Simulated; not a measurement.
Values are calculated unless marked as measured or tabulated.
The nuclear charge of the francium ion Fr2+ is varied continuously with 85 electrons held in [Hg] 6p5. Level of theory: scalar-relativistic Kohn-Sham, PBEsol, spin-polarised, spherical densities, finite nucleus; open shells are filled with parallel spins first (spin-orbit coupling, left out, can overturn this in heavy ions); Fermi nuclear charge, rms radius 5.6951 fm (a radial shooting solver on a logarithmic mesh with Libxc functionals). By the Hellmann-Feynman theorem dE/dZ = E(electron-nucleus)/Z, the electronic potential at the nucleus (averaged over a nucleus of fixed radius). The scalar-relativistic energy here is not variational (the density holds large components alone), so the two differ by a part that grows with Z.

Z,E (hartree),E(electron-nucleus)/Z (hartree),HOMO,e(HOMO) (eV),<r> HOMO (bohr)
86.6,-23959.5471,-693.984,6p,-21.980,2.220
86.8,-24100.1499,-696.557,6p,-24.208,2.182
87,-24241.2824,-699.135,6p,-26.492,2.147
87.2,-24382.9456,-701.719,6p,-28.829,2.113
87.4,-24525.1406,-704.307,6p,-31.220,2.081
87.6,-24667.8686,-706.901,6p,-33.662,2.050
87.8,-24811.1308,-709.499,6p,-36.156,2.021
88,-24954.9282,-712.103,6p,-38.699,1.993

The central difference of E at Z = 87 is -706.989 hartree, to compare with the third column; the second derivative is -13.3 hartree.

Cost: 8 timed runs behind this took 0.27 to 0.28 s of wall time each (median 0.28 s), on one thread (processor not recorded).
